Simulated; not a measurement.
Consider the ligand exchange at a B–C bond: `OCBCl` + `[CH3][Al]([CH3])[OH]` → `[CH3][Al]([CH3])[O]BCl` + CH₃OH.

Gas-phase electronic energies from the program, PBE0-D4/def2-TZVP geometries. CCSD(T)/CBS is the MP2 limit (def2-TZVPP, def2-QZVPP) plus CCSD(T) − MP2 in def2-TZVPP, frozen cores. This one scheme is used for every species. DFT in def2-TZVPP. Each species was taken in one conformer, which may not be the lowest. Close contacts that the SMILES don't draw, and that count in the energies: Cl···Al 2.55 Å in `[CH3][Al]([CH3])[O]BCl`.

`OCBCl`:

```xyz
8

O    -1.102   -1.090   -0.311
C    -0.019   -0.545    0.398
B     0.565    0.819   -0.047
Cl   -0.128    1.666   -1.412
H    -1.340   -0.479   -1.015
H     0.822   -1.260    0.409
H    -0.283   -0.437    1.465
H     1.485    1.328    0.513
```

`[CH3][Al]([CH3])[OH]`:

```xyz
11

C     1.620   -0.017   -0.895
Al    0.043    0.376    0.173
C    -1.465   -0.847    0.389
O     0.020    1.904    0.929
H     1.351   -0.332   -1.908
H     2.195   -0.841   -0.458
H     2.285    0.846   -0.973
H    -2.225   -0.658   -0.378
H    -1.961   -0.739    1.358
H    -1.161   -1.892    0.281
H    -0.701    2.201    1.481
```

`[CH3][Al]([CH3])[O]BCl`:

Cartesian coordinates in Å:
```
C 1.532 1.054 -0.724
Al 0.164 -0.082 0.059
C -0.126 -1.966 -0.322
O -0.465 0.477 1.651
B -1.600 1.069 1.424
Cl -2.064 1.080 -0.391
H 1.570 0.946 -1.812
H 2.524 0.788 -0.344
H 1.370 2.111 -0.498
H -1.064 -2.332 0.103
H -0.147 -2.160 -1.398
H 0.682 -2.577 0.095
H -2.376 1.593 2.157
```

CH₃OH:

Z-matrix (Å, degrees):
```
C
O 1 1.409
H 1 1.097 2 112.4
H 1 1.090 2 107.0 3 -118.5
H 1 1.097 2 112.4 3 123.0
H 2 0.959 1 108.5 3 -61.6
```

```tsv
level	ΔE (kJ/mol)
PBE0	-149.2
SCS-MP2/def2-QZVPP	-159.7
```

What does CCSD(T)/CBS give? (An estimate is asked.)

Computed: -156.6 kJ/mol. The listed levels differ from it by 7.4, -3.1 kJ/mol.

Largest T1 diagnostic among the species: 0.012.

From PBE to PBE0 (25 % exact exchange), in def2-TZVPP and without D4, ΔE moves by −3.8 kJ/mol. The D4 term adds −6.4 kJ/mol with B3LYP and −3.8 kJ/mol with PBE0; it sums over pairs of atoms, weighted by their polarisabilities, and B3LYP, whose exchange is more repulsive, gets the larger term.

B3LYP here is the variant with VWN-RPA as its local correlation; programs differ in this.

CCSD(T)/CBS has its own doubt, a few kJ/mol and more with outer-core shells, so smaller differences from it don't rank the levels.

Wall times of runs on species here (6 to 13 atoms): PBE0-D4/def2-TZVPP single point (4 runs), 1.2 to 6.5 s each on 2 threads, plus one NVIDIA H100 GPU for one of the runs; CCSD(T)/def2-TZVPP single point (4 runs), 4.3 s to 3.5 min each on 2 threads, plus one NVIDIA H100 GPU for one of the runs; PBE0-D4/def2-TZVP relaxation (4 runs), 6 s to 2.2 min each on 2 threads, plus one NVIDIA H100 GPU for one of the runs; PBE0-D4/def2-TZVP vibrational analysis (3 runs), 29 s to 4.7 min each on 2 threads. They ran on AMD EPYC 7R13 or Arm Neoverse V1 (where recorded). Some hosts and some GPUs were shared with other jobs. The program was a development build.
